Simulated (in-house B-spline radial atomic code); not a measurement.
RPA and G0W0 on Hartree-Fock: Rf³⁺

Configuration [Rn] 5f14 7s1, highest spin, mean-field start Hartree-Fock. Computed with a B-spline radial code for spherical atoms: all electrons, scalar-relativistic (spin-free one-electron X2C), finite nucleus, each spin shell either full or empty, empty states to l = 9 with an (l + 1/2)⁻⁴ tail; G0W0 by contour deformation at full frequency.

Without the two-electron picture change, the correlation of inner shells comes somewhat too large for so heavy an element.

RPA overbinds a lone outer s electron by self-correlation, and G0W0 tends to as well.

Command:
```bash
python run_gw.py task.json out
```
Settings (radii: box in bohr, nucleus in fm):
```
Z                        104
electrons                101
configuration            [Rn] 5f14 7s1
hamiltonian              x2c
method                   hf
lmax                     9
rms_radius               5.95324
spin_polarised           True
box_radius               14.14
intervals                67
ion_configuration        [Rn] 5f14
```

Cost of the run: 34 s on 1 thread of Arm Neoverse N1, with other jobs on the host.

Energies (hartree):

| term | value |
| --- | --- |
| mean-field total | -38515.30744 |
| Hartree-Fock functional on these orbitals | -38515.30743 |
| direct second order | -10.513 |
| second-order exchange | 2.5474 |
| SOSEX correction | 2.4173 |

What is the RPA correlation energy, and what remains with SOSEX?

RPA gives -9.3461 hartree (-2.52 eV per electron); RPA + SOSEX gives -6.9288, and the second-order doubles (MP2) -7.9657 hartree. SOSEX takes back 26 % of the RPA value.

Quasi-particle levels (eV):

```json
{"level": "7s up", "occupied": "yes", "mean field": "-30.61", "Σx - vxc": "0.00", "Σc": "?", "QP weight": "?", "G0W0": "?"}
{"level": "5f down", "occupied": "yes", "mean field": "-55.86", "Σx - vxc": "0.00", "Σc": "0.94", "QP weight": "0.948", "G0W0": "-54.91"}
{"level": "5f up", "occupied": "yes", "mean field": "-55.91", "Σx - vxc": "0.00", "Σc": "0.94", "QP weight": "0.947", "G0W0": "-54.96"}
{"level": "6p down", "occupied": "yes", "mean field": "-69.53", "Σx - vxc": "0.00", "Σc": "-0.66", "QP weight": "0.942", "G0W0": "-70.19"}
{"level": "7s down", "occupied": "no", "mean field": "-21.916", "Σx - vxc": "0.00", "Σc": "-1.63", "QP weight": "0.967", "G0W0": "-23.550"}
```

G0W0 = mean field + (Σx - vxc) + Σc, with Σc (partial-wave tail included) taken at the quasi-particle energy. Only the outer levels were computed.

Where does G0W0 put 7s up?

At -32.00 eV, with Σc = -1.40 eV and a quasi-particle weight of 0.976. The tabulated removal energy is 31.87 ± 0.04 eV (NIST, tabulated theory); the calculation leaves out spin-orbit coupling, Breit and QED terms, and what these don't explain is the method's own error.

What does it cost to remove one electron (to [Rn] 5f14) by differences of total energies, each species on its own start (correlation terms add to the Hartree-Fock functional)?

Hartree-Fock functional 30.51 eV, + RPA 31.84 eV, + RPA + SOSEX 31.46 eV, + second order 32.18 eV. Tabulated: 31.87 ± 0.04 eV (NIST, tabulated theory); the calculation leaves out spin-orbit coupling, Breit and QED terms, and what these don't explain is the method's own error.
